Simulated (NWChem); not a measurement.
System: Ga2H4Cl2; SMILES of its parts [GaH2][Cl].[GaH2][Cl]

NWChem input:

```
start job
memory heap 200 mb stack 900 mb global 1100 mb
geometry units angstroms noautoz
  Ga     0.000000    -1.692446     0.000000
  Ga     0.000000     1.692446     0.000000
  Cl     1.697150     0.000000     0.000000
  H      0.000000    -2.301006     1.441894
  H      0.000000    -2.301006    -1.441894
  Cl    -1.697150     0.000000     0.000000
  H      0.000000     2.301006     1.441894
  H      0.000000     2.301006    -1.441894
end
basis spherical
  Ga library def2-svp
  Cl library def2-svp
  H library def2-svp
end
dft
  xc revpbe cpbe96
  iterations 150
  mulliken
end
task dft energy
```

NWChem printed, in part:

```
             Northwest Computational Chemistry Package (NWChem) 7.3.0
             --------------------------------------------------------

 D2H symmetry detected

                             Geometry "geometry" -> ""
                             -------------------------

 Output coordinates in angstroms (scale by  1.889725989 to convert to a.u.)

  No.       Tag          Charge          X              Y              Z
 ---- ---------------- ---------- -------------- -------------- --------------
    1 Ga                  31.0000     0.00000000    -1.69244600     0.00000000
    2 Ga                  31.0000     0.00000000     1.69244600     0.00000000
    3 Cl                  17.0000     1.69715000     0.00000000     0.00000000
    4 H                    1.0000     0.00000000    -2.30100600     1.44189400
    5 H                    1.0000     0.00000000    -2.30100600    -1.44189400
    6 Cl                  17.0000    -1.69715000     0.00000000     0.00000000
    7 H                    1.0000     0.00000000     2.30100600     1.44189400
    8 H                    1.0000     0.00000000     2.30100600    -1.44189400

 Effective nuclear repulsion energy (a.u.)     741.3547318616

      Symmetry information
      --------------------

 Group name             D2h
 Group number             26
 Group order               8
 No. of unique centers     3

  pbe96 is a nonlocal functional; adding pw91lda local functional.

                                 NWChem DFT Module
                                 -----------------

 Summary of "ao basis" -> "ao basis" (spherical)
 ------------------------------------------------------------------------------
       Tag                 Description            Shells   Functions and Types
 ---------------- ------------------------------  ------  ---------------------
 Ga                         def2-svp                12       32   5s4p3d
 Cl                         def2-svp                 8       18   4s3p1d
 H                          def2-svp                 3        5   2s1p

      Symmetry analysis of basis
      --------------------------

        ag         28
        au          5
        b1g        12
        b1u        15
        b2g         8
        b2u        23
        b3g        12
        b3u        17

            General Information
            -------------------
          SCF calculation type: DFT
          Wavefunction type:  closed shell.
          No. of atoms     :     8
          No. of electrons :   100
           Alpha electrons :    50
            Beta electrons :    50
          Charge           :     0
          Spin multiplicity:     1
          Use of symmetry is: on ; symmetry adaption is: on
          Maximum number of iterations: 150
          AO basis - number of functions:   120
                     number of shells:    52
          Convergence on energy requested:  1.00D-06
          Convergence on density requested:  1.00D-05
          Convergence on gradient requested:  5.00D-04

              XC Information
              --------------
                        RevPBE Exchange Functional  1.000
            Perdew 1991 LDA Correlation Functional  1.000 local
           PerdewBurkeErnz. Correlation Functional  1.000 non-local

             Grid Information
             ----------------
          Grid used for XC integration:  medium
          Radial quadrature: Mura-Knowles
          Angular quadrature: Lebedev.
          Tag              B.-S. Rad. Rad. Pts. Rad. Cut. Ang. Pts.
          ---              ---------- --------- --------- ---------
          Ga                  1.30      112          12.0       590
          Cl                  1.00       88           9.0       590
          H                   0.35       45          13.0       434
          Grid pruning is: on
          Number of quadrature shells:   245
          Spatial weights used:  Erf1

      Superposition of Atomic Density Guess
      -------------------------------------

 Sum of atomic energies:       -4766.59587655

      Non-variational initial energy
      ------------------------------

 Total energy =   -4767.279116
 1-e energy   =   -8121.898389
 2-e energy   =    2613.264541
 HOMO         =      -0.340185
 LUMO         =       0.033212

      Symmetry analysis of molecular orbitals - initial
      -------------------------------------------------

  Numbering of irreducible representations:

     1 ag          2 au          3 b1g         4 b1u         5 b2g
     6 b2u         7 b3g         8 b3u

  Orbital symmetries:

     1 ag          2 b2u         3 ag          4 b3u         5 ag
     6 b2u         7 b1u         8 b3g         9 ag         10 b2u
    11 b3u        12 b1g        13 ag         14 b3u        15 ag
    16 b2u        17 b1g        18 b3u        19 b1u        20 b2g
    21 ag         22 b2u        23 b1u        24 b3g        25 ag
    26 b2u        27 b1g        28 b3u        29 ag         30 b3u
    31 b2u        32 b1u        33 b3g        34 ag         35 b1g
    36 b2g        37 au         38 b2u        39 ag         40 b3u
    41 b2u        42 ag         43 b1g        44 b1u        45 ag
    46 b2g        47 b3u        48 b2u        49 b3g        50 b1u
    51 b3u        52 ag         53 b2u        54 ag         55 b1g
    56 b2u        57 b1u        58 ag         59 b3g        60 b2u

     ---------------------------------------------
      Total Density - Mulliken Population Analysis
     ---------------------------------------------

    Atom       Charge   Shell Charges
 -----------   ------   -------------------------------------------------------
    1 Ga  31    30.20   2.00  2.00  2.00  0.96  0.18  6.00  5.98  0.62  0.41  8.09  1.83  0.14
    2 Ga  31    30.20   2.00  2.00  2.00  0.96  0.18  6.00  5.98  0.62  0.41  8.09  1.83  0.14
    3 Cl  17    17.46   2.00  1.99  1.22  0.73  5.94  2.15  3.42  0.01
    4 H    1     1.17   0.69  0.47  0.01
    5 H    1     1.17   0.69  0.47  0.01
    6 Cl  17    17.46   2.00  1.99  1.22  0.73  5.94  2.15  3.42  0.01
    7 H    1     1.17   0.69  0.47  0.01
    8 H    1     1.17   0.69  0.47  0.01

   convergence    iter        energy       DeltaE   RMS-Dens  Diis-err
 ---------------- ----- ----------------- --------- --------- ---------
 d= 0,ls=0.0,diis     1  -4771.3195653557 -5.51D+03  1.02D-02  5.24D-01
 d= 0,ls=0.0,diis     2  -4771.3395324218 -2.00D-02  5.32D-03  3.04D-01
 d= 0,ls=0.0,diis     3  -4771.3769563446 -3.74D-02  1.96D-03  4.66D-02
 d= 0,ls=0.0,diis     4  -4771.3835549489 -6.60D-03  4.17D-04  8.54D-03
 d= 0,ls=0.0,diis     5  -4771.3841284132 -5.73D-04  1.31D-04  2.43D-04
  Resetting Diis
 d= 0,ls=0.0,diis     6  -4771.3841481616 -1.97D-05  3.30D-05  1.03D-05
 d= 0,ls=0.0,diis     7  -4771.3841496032 -1.44D-06  1.47D-05  6.26D-07
 d= 0,ls=0.0,diis     8  -4771.3841495471  5.62D-08  8.68D-06  1.04D-06

         Total DFT energy =    -4771.384149547060
      One electron energy =    -8118.891936537962
           Coulomb energy =     2813.750490510715
    Exchange-Corr. energy =     -207.597435381386
 Nuclear repulsion energy =      741.354731861574

 Numeric. integr. density =       99.999952182909

                  Occupations of the irreducible representations
                  ----------------------------------------------

                     irrep           alpha         beta
                     --------     --------     --------
                     ag               13.0         13.0
                     au                1.0          1.0
                     b1g               5.0          5.0
                     b1u               6.0          6.0
                     b2g               3.0          3.0
                     b2u              10.0         10.0
                     b3g               4.0          4.0
                     b3u               8.0          8.0

                       DFT Final Molecular Orbital Analysis
                       ------------------------------------

 Vector   48  Occ=2.000000D+00  E=-2.930261D-01  Symmetry=b2g
              MO Center=  7.9D-15,  5.5D-15, -6.7D-16, r^2= 3.9D+00
   Bfn.  Coefficient  Atom+Function         Bfn.  Coefficient  Atom+Function
  ----- ------------  ---------------      ----- ------------  ---------------
    77      0.461618  3 Cl pz               105     -0.461618  6 Cl pz
    74      0.340087  3 Cl pz               102     -0.340087  6 Cl pz
    71      0.198454  3 Cl pz                99     -0.198454  6 Cl pz
    21      0.034629  1 Ga d  1              53      0.034629  2 Ga d  1
    31     -0.030811  1 Ga d  1              63     -0.030811  2 Ga d  1

 Vector   49  Occ=2.000000D+00  E=-2.878548D-01  Symmetry=b3g
              MO Center= -1.1D-15,  9.4D-14,  8.6D-14, r^2= 7.2D+00
   Bfn.  Coefficient  Atom+Function         Bfn.  Coefficient  Atom+Function
  ----- ------------  ---------------      ----- ------------  ---------------
    83      0.235542  4 H  s                 88     -0.235542  5 H  s
   111     -0.235542  7 H  s                116      0.235542  8 H  s
    14      0.228677  1 Ga pz                46     -0.228677  2 Ga pz
    17      0.137599  1 Ga pz                49     -0.137599  2 Ga pz
    11     -0.132300  1 Ga pz                43      0.132300  2 Ga pz

 Vector   50  Occ=2.000000D+00  E=-2.601156D-01  Symmetry=b1u
              MO Center=  5.4D-15, -7.0D-14,  1.8D-15, r^2= 6.2D+00
   Bfn.  Coefficient  Atom+Function         Bfn.  Coefficient  Atom+Function
  ----- ------------  ---------------      ----- ------------  ---------------
    77      0.303791  3 Cl pz               105      0.303791  6 Cl pz
    74      0.229588  3 Cl pz               102      0.229588  6 Cl pz
    83     -0.197250  4 H  s                 88      0.197250  5 H  s
   111     -0.197250  7 H  s                116      0.197250  8 H  s
    84     -0.170823  4 H  s                 89      0.170823  5 H  s

 Vector   51  Occ=0.000000D+00  E=-5.840428D-02  Symmetry=b3u
              MO Center= -1.0D-14,  6.1D-14, -4.7D-16, r^2= 7.4D+00
   Bfn.  Coefficient  Atom+Function         Bfn.  Coefficient  Atom+Function
  ----- ------------  ---------------      ----- ------------  ---------------
    15      0.577366  1 Ga px                47      0.577366  2 Ga px
    68     -0.371677  3 Cl s                 96      0.371677  6 Cl s
    12      0.319013  1 Ga px                44      0.319013  2 Ga px
     9     -0.156228  1 Ga px                41     -0.156228  2 Ga px
    67     -0.142892  3 Cl s                 95      0.142892  6 Cl s

 Vector   52  Occ=0.000000D+00  E=-3.878546D-02  Symmetry=b2u
              MO Center= -8.7D-15, -4.9D-16, -2.1D-15, r^2= 6.3D+00
   Bfn.  Coefficient  Atom+Function         Bfn.  Coefficient  Atom+Function
  ----- ------------  ---------------      ----- ------------  ---------------
     4      0.798182  1 Ga s                 36     -0.798182  2 Ga s
    16      0.437291  1 Ga py                48      0.437291  2 Ga py
    13      0.302444  1 Ga py                45      0.302444  2 Ga py
    76      0.302363  3 Cl py               104      0.302363  6 Cl py
     3     -0.272093  1 Ga s                 35      0.272093  2 Ga s

 Vector   53  Occ=0.000000D+00  E=-2.324025D-02  Symmetry=ag
              MO Center=  1.4D-14, -1.7D-14, -3.3D-15, r^2= 5.6D+00
   Bfn.  Coefficient  Atom+Function         Bfn.  Coefficient  Atom+Function
  ----- ------------  ---------------      ----- ------------  ---------------
     4      0.544575  1 Ga s                 36      0.544575  2 Ga s
    75      0.402003  3 Cl px               103     -0.402003  6 Cl px
    16      0.372936  1 Ga py                48     -0.372936  2 Ga py
    68     -0.336367  3 Cl s                 96     -0.336367  6 Cl s
     3     -0.226826  1 Ga s                 35     -0.226826  2 Ga s

     ---------------------------------------------
      Total Density - Mulliken Population Analysis
     ---------------------------------------------

    Atom       Charge   Shell Charges
 -----------   ------   -------------------------------------------------------
    1 Ga  31    30.61   2.00  2.00  1.99  1.15  0.04  6.00  5.98  0.91  0.44  8.02  1.82  0.25
    2 Ga  31    30.61   2.00  2.00  1.99  1.15  0.04  6.00  5.98  0.91  0.44  8.02  1.82  0.25
    3 Cl  17    17.25   2.00  1.98  1.27  0.70  5.93  2.14  3.21  0.01
    4 H    1     1.07   0.70  0.36  0.01
    5 H    1     1.07   0.70  0.36  0.01
    6 Cl  17    17.25   2.00  1.98  1.27  0.70  5.93  2.14  3.21  0.01
    7 H    1     1.07   0.70  0.36  0.01
    8 H    1     1.07   0.70  0.36  0.01

     -------------------------------------------
      Total Density - Lowdin Population Analysis
     -------------------------------------------

    Atom       Charge   Shell Charges
 -----------   ------   -------------------------------------------------------
    1 Ga  31    31.01   2.00  2.00  1.94  0.77  0.33  5.99  5.84  1.03  0.76  7.75  2.03  0.57
    2 Ga  31    31.01   2.00  2.00  1.94  0.77  0.33  5.99  5.84  1.03  0.76  7.75  2.03  0.57
    3 Cl  17    16.85   2.00  1.96  1.04  0.74  5.82  2.25  3.03  0.01
    4 H    1     1.07   0.60  0.45  0.02
    5 H    1     1.07   0.60  0.45  0.02
    6 Cl  17    16.85   2.00  1.96  1.04  0.74  5.82  2.25  3.03  0.01
    7 H    1     1.07   0.60  0.45  0.02
    8 H    1     1.07   0.60  0.45  0.02

     Multipole analysis of the density
     ---------------------------------

     L   x y z        total         alpha         beta         nuclear
     -   - - -        -----         -----         ----         -------
     0   0 0 0      0.000000    -50.000000    -50.000000    100.000000

     1   1 0 0      0.000000      0.000000      0.000000      0.000000
     1   0 1 0     -0.000000     -0.000000     -0.000000      0.000000
     1   0 0 1     -0.000000     -0.000000     -0.000000      0.000000

     2   2 0 0    -45.702783   -197.710013   -197.710013    349.717243
     2   1 1 0      0.000000      0.000000      0.000000      0.000000
     2   1 0 1      0.000000      0.000000      0.000000      0.000000
     2   0 2 0    -42.538025   -376.178648   -376.178648    709.819272
     2   0 1 1     -0.000000     -0.000000     -0.000000      0.000000
     2   0 0 2    -47.287146    -38.492475    -38.492475     29.697804
```

Level: revPBE/def2-SVP. The geometry was optimised at PBE-D3(BJ)/def2-SVP.
